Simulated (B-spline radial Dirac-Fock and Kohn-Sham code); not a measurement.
# How the levels of radon move as electrons are removed

These are calculated numbers from a radial B-spline solver; the model is Dirac-Fock (average of configuration) total-energy differences with a finite nucleus, the Breit interaction including its frequency dependence, and self-energy and vacuum-polarisation corrections. Each ion is free and in its tabulated ground configuration. Electron correlation is not included.

Reference: Rn⁶⁵⁺, [Ar] 3d3, with 1s 103420.1 eV, 2s 22928.6 eV, 2p1/2 22245.5 eV, 3s 8794.2 eV. Shifts from it, in eV (a dash: the subshell is empty, belongs to an open shell averaged over j, or its hole state is left out as unreliable):

```csv
ion,configuration,1s,2s,2p1/2,3s
Rn⁶⁶⁺,[Ar] 3d2,+218.4,+208.8,+212.3,+155.0
Rn⁶⁷⁺,[Ar] 3d1,+439.2,+419.7,+426.9,+311.3
Rn⁶⁸⁺,[Ne] 3s2 3p6,+662.5,+632.6,+643.6,+468.7
Rn⁶⁹⁺,[Ne] 3s2 3p5,+903.9,+834.5,+850.9,+609.9
Rn⁷⁰⁺,[Ne] 3s2 3p4,+1147.5,+1037.9,+1059.9,+752.0
Rn⁷¹⁺,[Ne] 3s2 3p3,+1393.2,+1242.8,–,+894.9
Rn⁷²⁺,[Ne] 3s2 3p2,+1641.1,+1449.2,+1481.8,+1038.6
Rn⁷³⁺,[Ne] 3s2 3p1,+1891.1,+1657.1,+1695.6,+1183.2
Rn⁷⁴⁺,[Ne] 3s2,+2143.4,+1866.4,+1910.9,+1328.7
Rn⁷⁵⁺,[Ne] 3s1,–,–,+2124.3,+1491.8
```
